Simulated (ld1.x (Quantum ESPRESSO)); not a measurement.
U PAW: all-electron and pseudo phase curves

- Element: U
- Generator: ld1.x (Quantum ESPRESSO) 7.5
- Type: PAW
- Functional: PBE
- Relativity: scalar-relativistic
- Frozen core: [Xe] 4f14
- Valence charge: 24
- Reference configuration: 5d10 5f3 6s2 6p6 6d1 7s2 7p0
- Partial waves: 6s (bound): rcut 2.50, rcutus 2.80 bohr; 7s (bound): rcut 2.50, rcutus 2.80 bohr; 6p (bound): rcut 3.55, rcutus 3.85 bohr; 7p (bound, empty): rcut 3.55, rcutus 3.85 bohr; 5d (bound): rcut 1.20, rcutus 1.60 bohr; 6d (bound): rcut 1.20, rcutus 1.60 bohr; 5f (bound): rcut 1.40, rcutus 1.65 bohr; 5f channel at 3.15 Ry: rcut 1.40, rcutus 1.65 bohr
- Local potential: all-electron potential smoothed inside 1.25 bohr (lloc = -1)
- Core correction: Bessel-smoothed model core inside 1.30 bohr
- Augmentation charge: BESSEL, radius 0.90 bohr

The phase is arctan(r·u′/u) with u = r·R(r), unwrapped; energies in Ry, scanned from -9 to 5 Ry. A pole is an energy at which the radial function vanishes at the test radius. The pseudo phase is shifted by a multiple of π to meet the all-electron one at the reference energy, and phase errors are pseudo minus all-electron; the curves can meet again beyond the range given. Levels narrower than the energy grid can be missing from the lists of poles. Where the grid stepped over a known ghost or core level, its pole and its step of π were put in at the level’s energy.

**Question.** For each channel, where are the poles, and over which energies does the pseudopotential scatter like the atom?

**Answer.**

| channel | radius (bohr) | reference energy (Ry) | poles, all-electron | poles, pseudo | unbroken range about the reference energy with phases within 0.05 rad | phase error 1 Ry above the reference energy (rad) |
| --- | --- | --- | --- | --- | --- | --- |
| s | 4.20 | -0.31 | 0.37, 3.94 | 0.38, 4.62 | below 1.4 | +0.007 |
| p | 4.20 | -0.08 | -1.68, 1.25 | -4.36, -1.68, 1.15, 3.90 | -4.4 to 1.6 | -0.015 |
| d | 4.20 | -0.17 | 0.09, 2.73 | 0.09, 2.71 | below 4.1 | -0.002 |
| f | 4.20 | -0.25 | -0.22, 1.85 | -0.22, 1.84, 4.51 | below 4.5 | -0.016 |

Note: ghost state, extra bound levels that the all-electron valence spectrum of the same l lacks: p at -59.2 eV (s, f not tested). A true bound ghost makes a file unfit for plane-wave use. Its overlap operator is not positive definite in a basis up to 400 Ry (lowest eigenvalue s -0.06, f -0.20), so the file is unfit for use: the generalised eigenproblem breaks down once the basis is large enough, and its test numbers describe a broken file.

Phases in the p channel:

```csv
E (Ry),all-electron,pseudo
-9.00,1.490,4.631
-8.52,1.487,4.629
-8.04,1.485,4.626
-7.56,1.482,4.623
-7.08,1.479,4.620
-6.60,1.475,4.617
-6.12,1.471,4.613
-5.64,1.467,4.608
-5.16,1.462,4.603
-4.68,1.456,4.597
-4.20,1.449,1.449
-3.72,1.440,1.440
-3.24,1.429,1.429
-2.76,1.414,1.414
-2.28,1.392,1.392
-1.80,1.296,1.296
-1.32,-1.784,-1.785
-0.84,-1.865,-1.866
-0.36,-2.069,-2.070
0.12,-3.396,-3.400
0.60,-4.489,-4.500
1.08,-4.676,-4.694
1.56,-4.767,-4.811
2.04,-4.855,-5.034
2.52,-5.030,-7.178
3.00,-6.211,-7.708
3.48,-7.547,-7.807
3.96,-7.725,-7.860
4.44,-7.794,-7.902
4.92,-7.836,-7.952
```

The phases are scanned on a grid, which can step over a narrow ghost, so a range of agreement may be shorter than given.

The run behind this needed 1.9 s of wall time on one thread (processor not recorded).
